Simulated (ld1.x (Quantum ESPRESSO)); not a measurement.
# Logarithmic derivatives: H (Z = 1), TM semilocal

```json
{"Element": "H", "Generator": "ld1.x (Quantum ESPRESSO) 7.5", "Type": "norm-conserving Troullier–Martins (semilocal form)", "Functional": "LDA (PZ)", "Relativity": "scalar-relativistic", "Frozen core": "none", "Valence charge": "1", "Reference configuration": "1s0.5 (charge +0.5)", "Partial waves": "1s (bound): rc 0.95 bohr; 2p channel at 0.05 Ry: rc 0.75 bohr", "Local potential": "the p channel", "Core correction": "none"}
```

The phase is arctan(r·u′/u) with u = r·R(r), unwrapped; energies in Ry, scanned from -3 to 5 Ry. A pole is an energy at which the radial function vanishes at the test radius. The pseudo phase is shifted by a multiple of π to meet the all-electron one at the reference energy, and phase errors are pseudo minus all-electron; the curves can meet again beyond the range given. Levels narrower than the energy grid can be missing from the lists of poles.

```
channel  radius (bohr)  reference energy (Ry)  poles, all-electron  poles, pseudo  unbroken range about the reference energy with phases within 0.05 rad  phase error 1 Ry above the reference energy (rad)
      s           1.04                  -0.91                 4.22           4.29                                                        the whole range                                             +0.001
      p           1.04                   0.05                 none           none                                                        the whole range                                             +0.000
```

Phases in the s channel:

```tsv
E (Ry)	all-electron	pseudo
-3.00	0.797	0.798
-2.52	0.685	0.686
-2.04	0.532	0.533
-1.56	0.322	0.322
-1.08	0.045	0.045
-0.60	-0.281	-0.280
-0.12	-0.596	-0.596
0.36	-0.854	-0.853
0.84	-1.047	-1.045
1.32	-1.187	-1.185
1.80	-1.292	-1.290
2.28	-1.372	-1.369
2.76	-1.436	-1.433
3.24	-1.488	-1.484
3.72	-1.531	-1.527
4.20	-1.569	-1.565
4.68	-1.603	-1.597
```

The calculation behind this took 0.24 s of wall time on one thread (processor not recorded).
